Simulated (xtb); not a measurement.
xtb input (GFN-FF):

```bash
xtb mol.xyz --gfnff --opt tight --chrg 0 --uhf 0
```
mol.xyz:
```
4

O     -1.61668830     0.89696804     0.03358388
S     -1.00744960    -0.44291150     0.01744965
S      1.00465473    -0.44908648    -0.02049389
O      1.62227805     0.88702792    -0.02749539
```

Output:

```
           -------------------------------------------------
          |                Calculation Setup                |
           -------------------------------------------------

          ==================== Thresholds ====================
          CN  :   150.00000
          rep :   500.00000
          disp:  2500.00000
          HB1 :   250.00000
          HB2 :   450.00000

          Pauling EN used:
          Z : 8  EN :  3.44
          Z :16  EN :  2.58
          electric field strengths (au): 0.000

           -------------------------------------------------
          |           Force Field Initialization            |
           -------------------------------------------------

          distances ...
          ----------------------------------------
          generating topology and atomic info file ...
          pair mat ...
          computing topology distances matrix with Floyd-Warshall algo ...
          making topology EEQ charges ...
          #fragments for EEQ constrain: 1
          ----------------------------------------
          generating topology and atomic info file ...
          pair mat ...
          computing topology distances matrix with Floyd-Warshall algo ...
          making topology EEQ charges ...
          #fragments for EEQ constrain: 1
          rings ...
          # BATM   2
          # H in HB   0
          doing iterative Hueckel for 1 subsystem(s) ...
WARNING: probably wrong pi occupation for system 1. Second attempt with Nel=Nel-1!
 at,nb,topo%hyb,Npiel:           1 O              1           2           1
 at,nb,topo%hyb,Npiel:           2 S              2           3           2
 at,nb,topo%hyb,Npiel:           3 S              2           3           2
 at,nb,topo%hyb,Npiel:           4 O              1           2           1

          eigenvalues
 #    :           1          2          3          4
 occ. :        2.000      1.988      0.756      0.255
 eps  :        -4.615     -2.973      0.131      0.873

  atom   neighbors  erfCN metchar sp-hybrid imet pi  qest     coordinates
    1  O       1    0.98   0.00         2    0    1  -0.304   -3.055098    1.695024    0.063464
    2  S       2    1.92   0.00         3    0    1   0.304   -1.903804   -0.836981    0.032975
    3  S       2    1.92   0.00         3    0    1   0.304    1.898522   -0.848650   -0.038728
    4  O       1    0.98   0.00         2    0    1  -0.304    3.065661    1.676240   -0.051959

          #atoms :   4
          #bonds :   3
          #angl  :   2
          #tors  :   1
          #nmol  :   1
          #optfrag :   1
[...]
     iter. time                 ...        0 min,  0.000 sec
 * total energy  :    -0.3981860 Eh     change       -0.6287806E-05 Eh
   gradient norm :     0.0001934 Eh/α   predicted    -0.5892405E-05 (  -6.29%)
   displ. norm   :     0.0036218 α      lambda       -0.2117206E-06
   maximum displ.:     0.0035926 α      in ANC's #2, #4, #5, ...

........................................................................
.............................. CYCLE    8 ..............................
........................................................................
     iter. time                 ...        0 min,  0.000 sec
 * total energy  :    -0.3981861 Eh     change       -0.1150604E-06 Eh
   gradient norm :     0.0000867 Eh/α   predicted    -0.1069922E-06 (  -7.01%)
   displ. norm   :     0.0006630 α      lambda       -0.1616186E-07
   maximum displ.:     0.0006240 α      in ANC's #2, #4, #5, ...

   *** GEOMETRY OPTIMIZATION CONVERGED AFTER 8 ITERATIONS ***

------------------------------------------------------------------------
 total energy gain   :        -0.0126007 Eh       -7.9071 kcal/mol
 total RMSD          :         0.2322203 a0        0.1229 Å
 total power (kW/mol):        -4.1353997 (step)********** (real)
------------------------------------------------------------------------

 ANCopt (total)                0 d,  0 h,  0 min,  0.001 sec
 optimizer setup                ...        0 min,  0.000 sec (  7.549%)
 model hessian                  ...        0 min,  0.000 sec (  9.848%)
 ANC generation                 ...        0 min,  0.000 sec (  6.675%)
 coordinate transformation      ...        0 min,  0.000 sec (  2.335%)
 single point calculation       ...        0 min,  0.000 sec ( 19.643%)
 optimization log               ...        0 min,  0.000 sec ( 14.650%)
 hessian update                 ...        0 min,  0.000 sec (  1.299%)
 rational function              ...        0 min,  0.000 sec ( 16.971%)

================
 final structure:
================
4
 xtb: 6.7.1
O           -1.49176297238836        0.93662398987435        0.03136709889698
S           -1.11439553383566       -0.48262262510013        0.01932737963419
S            1.11134976146622       -0.48945325496010       -0.02264491248778
O            1.49760362475780        0.92744987018588       -0.02500531604339
Note: The following floating-point exceptions are signalling: IEEE_UNDERFLOW_FLAG IEEE_DENORMAL
normal termination of xtb

 Bond Distances (Angstroems)
 ---------------------------
O1-S2=1.4686         S2-O1=1.4686         S2-S3=2.2262         S3-S2=2.2262         S3-O4=1.4686         O4-S3=1.4686
 S  O  Rav=1.4686 sigma=0.0000  Rmin=1.4686  Rmax=1.4686     2
 S  S  Rav=2.2262 sigma=0.0000  Rmin=2.2262  Rmax=2.2262     1

 selected bond angles (degree)
 --------------------
S3-S2-O1=105.07                O4-S3-S2=105.07

 selected dihedral angles (degree)
 ---------------------------------
O4-S3-S2-O1=  0.00
           -------------------------------------------------
          |                Final Singlepoint                |
           -------------------------------------------------
         :::::::::::::::::::::::::::::::::::::::::::::::::::::
         ::                     SUMMARY                     ::
         :::::::::::::::::::::::::::::::::::::::::::::::::::::
         :: total energy              -0.398186108590 Eh    ::
         :: gradient norm              0.000086741767 Eh/a0 ::
         ::.................................................::
         :: bond energy               -0.349401147633 Eh    ::
         :: angle energy               0.006825508035 Eh    ::
         :: torsion energy             0.012440338261 Eh    ::
         :: repulsion energy           0.033517681710 Eh    ::
         :: electrostat energy        -0.099348006401 Eh    ::
         :: dispersion energy         -0.001882452642 Eh    ::
         :: HB energy                  0.000000000000 Eh    ::
         :: XB energy                  0.000000000000 Eh    ::
         :: bonded atm energy         -0.000338029919 Eh    ::
         :: external energy            0.000000000000 Eh    ::
         :: add. restraining           0.000000000000 Eh    ::
         :: total charge               0.000000000000 e     ::
         :::::::::::::::::::::::::::::::::::::::::::::::::::::

           -------------------------------------------------
          |                Property Printout                |
           -------------------------------------------------

molecular dipole:
                 x           y           z       tot (Debye)
 q only:       -0.006      -2.022      -0.007       5.138
           -------------------------------------------------
          |                Geometry Summary                 |
           -------------------------------------------------

      molecular mass/u    :       96.1283847
   center of mass at/Å    :       -0.0000438      -0.0139952      -0.0000478
  moments of inertia/u·Å² :        0.4292875E+02   0.1509665E+03   0.1938953E+03
rotational constants/cm⁻¹ :        0.3926886E+00   0.1116647E+00   0.8694195E-01

optimized geometry written to: xtbopt.xyz

           -------------------------------------------------
          | TOTAL ENERGY               -0.398186108590 Eh   |
          | GRADIENT NORM               0.000086741767 Eh/α |
           -------------------------------------------------
########################################################################
[WARNING] Runtime exception occurred
-1- gfnff_setup: Could not read topology file.
########################################################################

------------------------------------------------------------------------
------------------------------------------------------------------------
 total:
 SCF:
 ANC optimizer:
```
